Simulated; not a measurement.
Reaction (formal exchange of groups at a Ga–I bond): `[I][GaH][I]` + `F/C=C/Br` → `[F][GaH][I]` + `Br/C=C/I`

Isolated molecules relaxed with PBE0-D4/def2-TZVP; ΔE leaves out vibrations. CCSD(T)/CBS is the MP2 limit (def2-TZVPP, def2-QZVPP) plus CCSD(T) − MP2 in def2-TZVPP, frozen cores. Double bonds are as drawn, so ΔE can hold a change between cis and trans. Functionals use def2-TZVPP. B3LYP here is the variant with VWN-RPA as its local correlation; programs differ in this. HSE06 is defined as in plane-wave codes. Elements past krypton have def2 core potentials. For Br, Ga, I outer-core shells are correlated without core-valence functions, which leaves a few kJ/mol of doubt a bond. Scalar relativity is left out up to krypton.

```json
{"level": "LDA (SPW92)", "ΔE (kJ/mol)": "19.7", "difference from CCSD(T)/CBS": "15.9"}
{"level": "PBE-D4", "ΔE (kJ/mol)": "11.3", "difference from CCSD(T)/CBS": "7.5"}
{"level": "revPBE-D4", "ΔE (kJ/mol)": "5.8", "difference from CCSD(T)/CBS": "2.0"}
{"level": "BLYP-D4", "ΔE (kJ/mol)": "2.2", "difference from CCSD(T)/CBS": "-1.6"}
{"level": "r2SCAN-D4", "ΔE (kJ/mol)": "10.5", "difference from CCSD(T)/CBS": "6.7"}
{"level": "B97M-V", "ΔE (kJ/mol)": "5.8", "difference from CCSD(T)/CBS": "2.0"}
{"level": "PBE0-D4", "ΔE (kJ/mol)": "18.8", "difference from CCSD(T)/CBS": "15.0"}
{"level": "B3LYP-D4", "ΔE (kJ/mol)": "10.3", "difference from CCSD(T)/CBS": "6.5"}
{"level": "r2SCANh-D4", "ΔE (kJ/mol)": "13.5", "difference from CCSD(T)/CBS": "9.7"}
{"level": "r2SCAN0-D4", "ΔE (kJ/mol)": "17.6", "difference from CCSD(T)/CBS": "13.8"}
{"level": "HSE06-D4", "ΔE (kJ/mol)": "19.2", "difference from CCSD(T)/CBS": "15.4"}
{"level": "BHLYP-D4", "ΔE (kJ/mol)": "20.2", "difference from CCSD(T)/CBS": "16.4"}
{"level": "CAM-B3LYP-D4", "ΔE (kJ/mol)": "11.3", "difference from CCSD(T)/CBS": "7.5"}
{"level": "ωB97X-V", "ΔE (kJ/mol)": "11.9", "difference from CCSD(T)/CBS": "8.1"}
{"level": "ωB97M-V", "ΔE (kJ/mol)": "12.7", "difference from CCSD(T)/CBS": "8.9"}
{"level": "B2PLYP", "ΔE (kJ/mol)": "4.0", "difference from CCSD(T)/CBS": "0.2"}
{"level": "PBE-QIDH", "ΔE (kJ/mol)": "12.4", "difference from CCSD(T)/CBS": "8.6"}
{"level": "PBE", "ΔE (kJ/mol)": "11.6", "difference from CCSD(T)/CBS": "7.8"}
{"level": "revPBE", "ΔE (kJ/mol)": "9.8", "difference from CCSD(T)/CBS": "6.0"}
{"level": "BLYP", "ΔE (kJ/mol)": "3.8", "difference from CCSD(T)/CBS": "0.0"}
{"level": "r2SCAN", "ΔE (kJ/mol)": "10.8", "difference from CCSD(T)/CBS": "7.0"}
{"level": "PBE0", "ΔE (kJ/mol)": "19.0", "difference from CCSD(T)/CBS": "15.2"}
{"level": "r2SCANh", "ΔE (kJ/mol)": "13.7", "difference from CCSD(T)/CBS": "9.9"}
{"level": "r2SCAN0", "ΔE (kJ/mol)": "17.8", "difference from CCSD(T)/CBS": "14.0"}
{"level": "HSE06", "ΔE (kJ/mol)": "19.2", "difference from CCSD(T)/CBS": "15.4"}
{"level": "CAM-B3LYP", "ΔE (kJ/mol)": "11.2", "difference from CCSD(T)/CBS": "7.4"}
{"level": "RPA@PBE/def2-TZVPP", "ΔE (kJ/mol)": "1.6", "difference from CCSD(T)/CBS": "-2.2"}
{"level": "HF/def2-SVP", "ΔE (kJ/mol)": "39.0", "difference from CCSD(T)/CBS": "35.2"}
{"level": "MP2/def2-SVP", "ΔE (kJ/mol)": "8.9", "difference from CCSD(T)/CBS": "5.1"}
{"level": "CCSD/def2-SVP", "ΔE (kJ/mol)": "19.1", "difference from CCSD(T)/CBS": "15.3"}
{"level": "CCSD(T)/def2-SVP", "ΔE (kJ/mol)": "17.1", "difference from CCSD(T)/CBS": "13.3"}
{"level": "MP2/def2-TZVPP", "ΔE (kJ/mol)": "-5.5", "difference from CCSD(T)/CBS": "-9.3"}
{"level": "SCS-MP2/def2-TZVPP", "ΔE (kJ/mol)": "-4.6", "difference from CCSD(T)/CBS": "-8.4"}
{"level": "CCSD/def2-TZVPP", "ΔE (kJ/mol)": "6.0", "difference from CCSD(T)/CBS": "2.2"}
{"level": "CCSD(T)/def2-TZVPP", "ΔE (kJ/mol)": "2.6", "difference from CCSD(T)/CBS": "-1.2"}
{"level": "HF/def2-QZVPP", "ΔE (kJ/mol)": "24.2", "difference from CCSD(T)/CBS": "20.4"}
{"level": "MP2/def2-QZVPP", "ΔE (kJ/mol)": "-6.0", "difference from CCSD(T)/CBS": "-9.8"}
{"level": "SCS-MP2/def2-QZVPP", "ΔE (kJ/mol)": "-5.5", "difference from CCSD(T)/CBS": "-9.3"}
{"level": "HF/CBS(def2)", "ΔE (kJ/mol)": "23.7", "difference from CCSD(T)/CBS": "19.9"}
{"level": "CCSD/CBS(def2)", "ΔE (kJ/mol)": "7.2", "difference from CCSD(T)/CBS": "3.4"}
{"level": "CCSD(T)/CBS", "ΔE (kJ/mol)": "3.8", "difference from CCSD(T)/CBS": "0"}
```

Largest T1 diagnostic among the species: 0.012.

From r2SCAN to r2SCAN0 (25 % exact exchange), in def2-TZVPP and without D4, ΔE moves by +7.0 kJ/mol. At CCSD(T), def2-SVP lies +13.3 kJ/mol from the extrapolated value and def2-TZVPP −1.2 kJ/mol.

CCSD(T)/CBS has its own doubt, a few kJ/mol and more with outer-core shells, so smaller differences from it don't rank the levels.

Wall times of runs on species here (4 to 6 atoms): revPBE-D4/def2-TZVPP single point (4 runs), 1.2 to 2 s each; BHLYP-D4/def2-TZVPP single point (4 runs), 2.6 to 4.6 s each; B3LYP-D4/def2-TZVPP single point (4 runs), 2.8 to 5.5 s each; r2SCANh-D4/def2-TZVPP single point (4 runs), 2.8 to 6.5 s each; wB97M-V/def2-TZVPP single point (4 runs), 6.5 to 14 s each; PBE0-D4/def2-TZVP vibrational analysis (4 runs), 40 to 92 s each. They ran on 2 to 4 threads of various Arm Neoverse and Intel Xeon processors (where recorded). Some hosts were shared, and the program was a development build.
